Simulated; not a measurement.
`CC[SiH](O)P` + silanol → `O[SiH]([SiH3])P` + ethanol  (formal exchange of groups at the Si–C bond)

Computed with an electronic-structure code on PBE0-D4/def2-TZVP structures; ΔE is electronic, products minus reactants. CCSD(T)/CBS adds triple-zeta CCSD(T) − MP2 to the extrapolated MP2 energy (def2 sets, frozen cores). DFT in def2-TZVPP. B3LYP here is the variant with VWN-RPA as its local correlation; programs differ in this. Each species was taken in one conformer, which may not be the lowest.

**Question.** Is it downhill or uphill in electronic energy at CCSD(T)/CBS, and by how much? (An estimate is asked.)

**Answer.** The program gave: Uphill: ΔE = +39.6 kcal/mol.

**Question.** What do these levels give: ωB97M-V, B2PLYP, r2SCAN, B3LYP, MP2/def2-TZVPP, CCSD/def2-TZVPP, CCSD(T)/def2-TZVPP, HF/def2-QZVPP, MP2/def2-QZVPP, SCS-MP2/def2-QZVPP, MP2/CBS(def2), CCSD/CBS(def2)? (An estimate is asked.)

**Answer.** The calculation gave: ωB97M-V 39.9, B2PLYP 39.0, r2SCAN 37.2, B3LYP 36.7, MP2/def2-TZVPP 42.6, CCSD/def2-TZVPP 39.2, CCSD(T)/def2-TZVPP 39.0, HF/def2-QZVPP 40.2, MP2/def2-QZVPP 43.1, SCS-MP2/def2-QZVPP 42.0, MP2/CBS(def2) 43.2, CCSD/CBS(def2) 39.9 kcal/mol.

Largest T1 diagnostic among the species: 0.014.

The D4 term adds +0.8 kcal/mol with B3LYP and +0.5 kcal/mol with PBE0; it sums over pairs of atoms, weighted by their polarisabilities, and B3LYP, whose exchange is more repulsive, gets the larger term. From PBE to PBE0 (25 % exact exchange), in def2-TZVPP and without D4, ΔE moves by +2.0 kcal/mol.

Wall times of runs on species here (6 to 14 atoms): PBE0-D4/def2-TZVPP single point (4 runs), 1 to 3.8 s each; wB97M-V/def2-TZVPP single point (4 runs), 3.9 to 14 s each; PBE0-D4/def2-TZVP relaxation (4 runs), 6 to 50 s each; CCSD(T)/def2-TZVPP single point (4 runs), 5.5 s to 13 min each. They ran on 2 to 4 threads of Arm Neoverse V2 (where recorded). Some hosts were shared, so the times are rough. The program was a development build.
